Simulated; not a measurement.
The numbers below are computed, except where a source is named.
Problem. Isoelectronic series with 79 electrons, all held in the configuration [Xe] 4f14 5d10 6s1, which need not be the ground one along the series. Code: a radial shooting solver on a logarithmic mesh with Libxc functionals. Model: Dirac Kohn-Sham, PBE, spin-unpolarised, spherical densities, finite nucleus; Fermi nuclear charge, rms radius of each element as measured or else 0.836 A^(1/3) + 0.57 fm. Total energies (hartree) and orbital eigenvalues (eV):

| ion | E (hartree) | 6s1/2 | 5d5/2 | 5d3/2 | 5p3/2 |
|---|---|---|---|---|---|
| Au | -19043.7959 | -5.7747 | -6.3138 | -7.8394 | -55.3511 |
| Tl2+ | -20282.5838 | -25.3544 | -32.2600 | -34.5131 | -88.5739 |
| Pb3+ | -20920.7031 | -37.4515 | -48.3492 | -51.0142 | -108.4747 |
| Bi4+ | -21571.4744 | -50.8642 | -66.1675 | -69.2775 | -130.1721 |
| Po5+ | -22234.9772 | -65.5066 | -85.5766 | -89.1656 | -153.5139 |
| At6+ | -22911.5402 | -81.3222 | -106.4816 | -110.5850 | -178.3984 |
| Rn7+ | -23600.7545 | -98.2687 | -128.8146 | -133.4692 | -204.7550 |

Estimate the row of Hg+.

Solution. E (hartree) -19656.9671; 6s1/2 -14.7105; 5d5/2 -18.1178; 5d3/2 -19.9911; 5p3/2 -70.7160.

Time and hardware: 8 timed runs behind this took 0.23 to 0.25 s of wall time each (median 0.23 s), on one thread (processor not recorded).
